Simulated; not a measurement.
The protactinium ion Pa+, configuration [Hg] 5f2 6p5 6d1 7s2 (not the ground configuration). All-electron calculation, scalar-relativistic Kohn-Sham, BLYP, spin-polarised, spherical densities, finite nucleus; open shells are filled with parallel spins first (spin-orbit coupling, left out, can overturn this in heavy ions); Fermi nuclear charge, rms radius 5.6995 fm. Program: a radial shooting solver on a logarithmic mesh with Libxc functionals.

Unscreened Slater integrals over Kohn-Sham orbitals (eV). They are taken over the spin-up orbitals.

integral,value
"F0(6d,6d)",8.8754
"F2(6d,6d)",4.7096
"F4(6d,6d)",3.1411
"F0(6d,7s)",7.4900
"G2(6d,7s)",2.7603
"F0(6d,5f)",10.734
"F2(6d,5f)",3.9202
"F4(6d,5f)",2.1939
"G1(6d,5f)",2.6712
"G3(6d,5f)",1.9378
"G5(6d,5f)",1.4433
"F0(6d,6p)",10.373
"F2(6d,6p)",4.8800
"G1(6d,6p)",5.2014
"G3(6d,6p)",3.2754
"F0(7s,7s)",6.7527
"F0(7s,5f)",8.3878
"G3(7s,5f)",0.69185
"F0(7s,6p)",8.1857
"G1(7s,6p)",0.85283
"F0(5f,5f)",16.647
"F2(5f,5f)",8.1697
"F4(5f,5f)",5.2742
"F6(5f,5f)",3.8475
"F0(5f,6p)",14.519
"F2(5f,6p)",6.8421
"G2(5f,6p)",5.0695
"G4(5f,6p)",3.6639
"F0(6p,6p)",13.418
"F2(6p,6p)",7.3528

Derived for the open shells (J is the average intra-shell exchange parameter used in DFT+U). 5f: F4/F2 = 0.646, F6/F2 = 0.471, J = (286 F2 + 195 F4 + 250 F6)/6435 = 0.6724 eV. 6p: J = F2/5 = 1.471 eV. 6d: Racah B = F2/49 - 5 F4/441 = 0.06050 eV, C = 35 F4/441 = 0.2493 eV, C/B = 4.12, F4/F2 = 0.667, J = (F2 + F4)/14 = 0.5608 eV.

Time and hardware: the calculation behind this needed 0.33 s of wall time on one thread (processor not recorded).
